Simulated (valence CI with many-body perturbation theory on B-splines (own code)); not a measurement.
From CI to CI+MBPT in Hs⁶⁸⁺

Computed by configuration interaction combined with many-body perturbation theory (CI+MBPT): four valence electrons over a frozen Dirac-Fock core [Kr], radial functions for each j: 9 s, 9 p, 10 d, 8 f, 5 g, 3 h, 1 i, with the one-electron correlation potential Σ1, the two-electron term Σ2, the three-electron term Σ3, Breit, model QED; selected CI, second order for the rest (own B-spline code, finite nucleus).

The last digits are not significant, and no measured levels were compared; by estimate large intervals hold to a few tenths of a per cent, small ones and those within an open d or f shell to about a per cent. The list stops below the first excitations out of the core. Only levels of the ground parity were solved; by the run's estimate the other parity begins above the list, which can be wrong where configurations are misplaced.

Each rung adds one term. CI alone is the Dirac-Coulomb CI over the frozen core; QED comes last and gives the full result, which names the levels. Energies are above (4d3/2^4) J=0 on the same rung, in cm⁻¹.

Levels are named by their leading jj configuration (3d3/2^4 stands for four electrons in 3d with j = 3/2), which in mixed levels can hold well under half, so a name can repeat and another be missing.

| Level | CI alone | Σ1 | Σ2 | Σ3 | Breit | QED | Full |
| --- | --- | --- | --- | --- | --- | --- | --- |
| (4d3/2^3 4d5/2) J=1 | 1024140 | +2267 | +2224 | +530 | -15967 | +2245 | 1015430 |
| (4d3/2^3 4d5/2) J=4 | 1100290 | +2289 | -1103 | -306 | -21011 | +2246 | 1082410 |
| (4d3/2^3 4d5/2) J=2 | 1118420 | +2291 | -423 | -113 | -18092 | +2255 | 1104340 |
| (4d3/2^3 4d5/2) J=3 | 1134970 | +2296 | -1542 | -416 | -18511 | +2252 | 1119050 |

The middle columns are the shifts that each term adds.

(1) How does the ionisation energy move along the ladder, and which term matters most?

Results:

(1) CI alone 5023.6, + Σ1 5026.9, + Σ2 5030.0, + Σ3 5029.9, + Breit 5024.2, + QED 5024.5 eV. The largest step is Breit, -5.7 eV. NIST lists 5020 ± 50 eV (theoretical).

The run behind this needed 2.4 min of wall time on one thread of AMD EPYC 7R43 (Zen 3). The host was shared with other jobs.
